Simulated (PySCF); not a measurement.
Shifts of the heteroatoms

Mapped SMILES: `[CH3:1]/[C:2]([CH2:3][SiH3:4])=[C:5](/[SiH3:6])[CH2:7][F:8]`. Each H is labelled by its parent atom.

- shielding tensors at PBE0/pcSseg-1 (GIAO)
- structure optimised with GFN2-xTB
- code: PySCF 2.14
- one computed conformer, in vacuum, fast rotation and ring inversion assumed for equivalent nuclei, non-relativistic Hamiltonian

(1) Where does $^{19}$F resonate?

(2) Predict the $^{29}$Si NMR data.

## Answers

(1) 
```
atoms                environment  σ (ppm)  δ (ppm)
   F8  fluorine on an sp3 carbon    410.4   -209.7
```

Shieldings were converted by a linear fit to measured shifts: $^{19}$F: δ = 146.13 − 0.903σ +14.6 on sp3 carbon (rms 6.0 ppm, 223 shifts, 7.0 ppm with the 5 outliers that the fit left out vs CFCl3, solution or neat liquid). A few per cent of atoms miss by over 2 rms, more outside the fitted compound classes.

On a 600 MHz spectrometer $^{19}$F resonates near 564.6 MHz, so 1 ppm is 564.6 Hz.

(2) 
| atoms | environment | σ (ppm) | δ (ppm) |
| --- | --- | --- | --- |
| Si4 | silicon bonded to C, 3 H | 421.8 | -66.7 |
| Si6 | silicon bonded to C, 3 H | 443.2 | -84.3 |

Shieldings were converted by a linear fit to measured shifts: $^{29}$Si: δ = 279.94 − 0.822σ (rms 8.9 ppm, 72 shifts, 25.8 ppm with the 6 outliers that the fit left out vs TMS, solution or neat liquid). Occasional misses reach two or three times the rms, and more in compound classes unlike the fitted ones.

On a 300 MHz spectrometer $^{29}$Si resonates near 59.6 MHz, so 1 ppm is 59.6 Hz.

The PBE0/pcSseg-1 NMR shielding run behind this (21 atoms in its input) took 96 s on one thread of Arm Neoverse N1, with a peak memory of 0.92 GiB. The host was shared with other jobs, which can slow a run.
